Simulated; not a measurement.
Values are calculated unless marked as measured or tabulated.
Species: the carbon ion C4+. Configuration: 1s1 2s1 (not the ground configuration).

Code: a radial shooting solver on a logarithmic mesh with Libxc functionals. Model: non-relativistic Kohn-Sham, B86b exchange with PBE correlation, spin-unpolarised, spherical densities, point nucleus.

Energy parts (eV):
| part | energy |
|---|---|
| total | -572.912 |
| kinetic | 572.018 |
| electron-nucleus | -1182.629 |
| Hartree | 91.959 |
| exchange-correlation | -54.261 |

Orbitals (lengths in bohr, moments of r in powers of bohr; r(max) is where P^2 peaks):
\begin{tabular}{lrrrr}
orbital & occ. & eigenvalue (eV) & r(max) & <r> \\ \hline
1s & 1 & -412.4157 & 0.1677 & 0.2550 \\
2s & 1 & -82.8498 & 0.9544 & 1.114 \\
\end{tabular}

The highest occupied level is 2s at -82.850 eV. Summed over all electrons, <r^2> = 1.536 bohr^2, which gives a Langevin (diamagnetic) susceptibility term of -1.22 x 10^-6 cm^3/mol.

Cost: the run behind this took 0.04 s (wall time) on one thread (processor not recorded).
